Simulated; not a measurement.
Dynamic dipole polarisability and lines of the fermium ion Fm20+, [Hg]. All-electron calculation, scalar-relativistic Kohn-Sham, LDA (Slater exchange, VWN5 correlation), spin-unpolarised, spherical densities, finite nucleus; Fermi nuclear charge, rms radius of each element as measured or else 0.836 A^(1/3) + 0.57 fm. Program: a radial shooting solver on a logarithmic mesh with Libxc functionals. Time-dependent linear response with the Hartree and adiabatic LDA kernel, continuum included through the Sternheimer equations, no spin-orbit coupling, so fine structure and intercombination lines are absent. Lines are the poles of the dipole polarisability below minus the highest occupied eigenvalue, found on a grid refined at the orbital gaps; the lowest seven at most are given, and weak or close lines can be missed. The first line takes the name of the lowest orbital gap if no other gap lies below it; otherwise a line is named after a gap within 0.6 % of it, if that gap stands alone.

photon energy (eV),alpha (bohr^3)
0,0.6637
21.012,0.7084
49.028,1.148
77.044,-0.5105
105.06,0.2255
133.08,0.5029

Lines (eV, oscillator strength): 65.097 (19.05 nm, 6s-6p), f = 2.02; 181.92 (6.815 nm, unassigned), f = 8.70; 193.84 (6.396 nm, unassigned), f = 3.70; 201.86 (6.142 nm, unassigned), f = 0.910. Higher lines, where found, are left out when the end of the mesh affects them. Those listed give 96 % of the static polarisability (sum of f/w^2). Orbital energy gaps for comparison: 6s-6p 60.533 eV; 5d-5f 152.16 eV; 5d-6p 190.98 eV; 6s-7p 200.43 eV; 6s-8p 272.09 eV.

Run time: the run behind this needed 5.8 s of wall time on one thread (processor not recorded).
